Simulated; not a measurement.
Reactions of `F[CH2][InH][F]`.

Calculated with an electronic-structure code (gas phase, PBE0-D4/def2-TZVP geometries, no zero-point term in ΔE). CBS: MP2 limit from def2 TZ/QZ plus the TZ coupled-cluster correction, frozen cores. This one scheme is used for every species. Elements past krypton have def2 core potentials. For I, In, Se outer-core shells are correlated without core-valence functions, which leaves a few kJ/mol of doubt a bond. Scalar relativity is left out up to krypton. Each species was taken in one conformer, which may not be the lowest.

Problem. Order these by ΔE at CCSD(T)/CBS, lowest first. (An estimate is asked.)
A. `F[CH2][InH][F]` + `C=C(O)S` → `C=C(O)SCF` + `[F][InH2]`
B. `F[CH2][InH][F]` + H₂Se → `[F][InH][SeH]` + fluoromethane
C. `F[CH2][InH][F]` → `[CH]F` + `[F][InH2]`
D. `F[CH2][InH][F]` + `N#CO` → `N#C[O][InH][F]` + fluoromethane
E. `F[CH2][InH][F]` + BH₃ → `[BH2][InH][CH2]F` + H–F
F. `F[CH2][InH][F]` + H₂ → `F[CH2][InH2]` + H–F
G. `F[CH2][InH][F]` + HI → `[F][InH][CH2]I` + H–F
H. `F[CH2][InH][F]` + `OBO` → `OBOCF` + `[F][InH2]`

Solution. B (-150.8 kJ/mol), D (-101.5 kJ/mol), G (-85.3 kJ/mol), A (-4.5 kJ/mol), H (+20.3 kJ/mol), F (+64.3 kJ/mol), E (+82.9 kJ/mol), C (+366.0 kJ/mol).

Largest T1 diagnostic: 0.018, for `[CH]F`.

Wall times of runs on species here: PBE0-D4/def2-TZVP vibrational analysis (16 runs), 0.15 s to 3.4 min each. They ran on 2 threads of various AMD EPYC, Arm Neoverse and Intel Xeon processors (where recorded). Some shared hosts; development build.
